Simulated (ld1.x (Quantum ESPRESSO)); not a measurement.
What the settings do to the TM potential of Ra

Base potential:

| Quantity | Value |
| --- | --- |
| Element | Ra (Z = 88) |
| Generator | ld1.x (Quantum ESPRESSO) 7.5 |
| Type | norm-conserving Troullier–Martins (Kleinman–Bylander form) |
| Functional | PBE |
| Relativity | scalar-relativistic |
| Frozen core | [Rn] |
| Valence charge | 2 |
| Reference configuration | 6d0.5 7s1.5 7p0 |
| Partial waves | 7p (bound, empty): rc 3.40 bohr; 6d (bound): rc 4.20 bohr; 7s (bound): rc 3.60 bohr |
| Local potential | the s channel |
| Core correction | a·sin(br)/r model core, default radius (core density twice the valence density) |

Cutoffs, loose and tight: the cutoffs (Ry, on a coarse ladder) from which the occupation-weighted sum of valence levels, in a spherical-Bessel basis at the reference potential, stays within 10 and 1 mRy of its value at 400 Ry. They do not see the model core or the augmentation charge, which bear on the density cutoff. Test errors are all-electron minus pseudo excitation energies from the reference, over the configurations 6d0 7s2 7p0; 6d0 7s1 7p0; 6d0 7s1.5 7p0; 6d0 7s0 7p1; 6d0 7s0 7p2; 6d1 7s1 7p0; 6d1 7s0 7p0. A dash means not determined; rows that change the core or the reference have their own tests. The largest error is taken over the tests solved by every variant that gives reliable tests at all: 6d0 7s1 7p0; 6d0 7s1.5 7p0; 6d0 7s2 7p0; 6d1 7s0 7p0; 6d1 7s1 7p0.

For the base: The cutoffs count occupied waves only; the empty 7p level needs 21 Ry at the loose tolerance.

A true bound ghost makes a file unfit for plane-wave use even where its test errors are small: the radial tests pick states by their node count and pass the ghost by. Where a test does run into it, the solver fails or the error is huge.

| change | outcome | cutoff, loose | cutoff, tight | bound ghosts | largest test error (meV) |
| --- | --- | --- | --- | --- | --- |
| base | generated | 6 Ry | 8 Ry | p | -19 |
| wave 7p (bound): rc 3.40 bohr becomes 7p (bound): rc 2.40 bohr | generated | 6 Ry | 8 Ry | p | -19 |
| wave 7p (bound): rc 3.40 bohr becomes 7p (bound): rc 2.92 bohr | generated | 6 Ry | 8 Ry | p | -19 |
| wave 7p (bound): rc 3.40 bohr becomes 7p (bound): rc 3.54 bohr | generated | 6 Ry | 8 Ry | p | -19 |
| wave 7p (bound): rc 3.40 bohr becomes 7p (bound): rc 4.08 bohr | generated | 6 Ry | 8 Ry | none | -19 |
| wave 7p (bound): rc 3.40 bohr becomes 7p (bound): rc 4.50 bohr | generated | 6 Ry | 8 Ry | none | -19 |
| wave 7p (bound): rc 3.40 bohr becomes 7p (bound): rc 4.92 bohr | generated | 6 Ry | 8 Ry | none | -19 |

Reading the sweep of the p radius (base included, trends over the rows without a ghost): Bound ghosts are found at 2.4, 2.92, 3.4, 3.54 bohr.

Timing: 7 timed runs behind this took 1.6 s of wall time each, on one thread (processor not recorded).
